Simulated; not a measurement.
`CCC[O][AlH2]` + `CSC` → `CCCCSC` + `[OH][AlH2]`  (formal exchange of groups at a C–O bond)

Calculated with an electronic-structure code (gas phase, PBE0-D4/def2-TZVP geometries, no zero-point term in ΔE). CBS: MP2 limit from def2 TZ/QZ plus the TZ coupled-cluster correction, frozen cores. This one scheme is used for every species. Functionals use def2-TZVPP. B3LYP here is the variant with VWN-RPA as its local correlation; programs differ in this. Each species was taken in one conformer, which may not be the lowest.

| level | ΔE (kJ/mol) | difference from CCSD(T)/CBS |
| --- | --- | --- |
| PBE-D4 | -45.4 | 6.8 |
| PBE0-D4 | -47.0 | 5.2 |
| B3LYP-D4 | -41.1 | 11.1 |
| B2PLYP | -41.8 | 10.4 |
| LC-ωPBE | -43.4 | 8.8 |
| RPA@PBE/def2-TZVPP | -45.1 | 7.1 |
| HF/def2-SVP | -23.8 | 28.4 |
| CCSD(T)/def2-SVP | -42.8 | 9.4 |
| MP2/def2-TZVPP | -57.5 | -5.3 |
| HF/CBS(def2) | -28.1 | 24.1 |
| CCSD(T)/CBS | -52.2 | 0 |

Largest T1 diagnostic among the species: 0.012.

The D4 term adds −7.1 kJ/mol with B3LYP and −4.2 kJ/mol with PBE0; it sums over pairs of atoms, weighted by their polarisabilities, and B3LYP, whose exchange is more repulsive, gets the larger term. From BLYP to BHLYP (50 % exact exchange), in def2-TZVPP and without D4, ΔE moves by −4.5 kJ/mol.

CCSD(T)/CBS has its own doubt, a few kJ/mol and more with outer-core shells, so smaller differences from it don't rank the levels.

Wall-clock times of runs on species here (5 to 18 atoms): CCSD(T)/def2-SVP single point (4 runs), 0.51 to 8.5 s each on 2 to 4 threads, plus one NVIDIA H100 GPU for one of the runs; PBE0-D4/def2-TZVP vibrational analysis (3 runs), 22 s to 4.1 min each on 2 to 4 threads. They ran on AMD EPYC 7R13 or Arm Neoverse V1 (where recorded). Some hosts and some GPUs were shared, so the times are rough. The program was a development build.
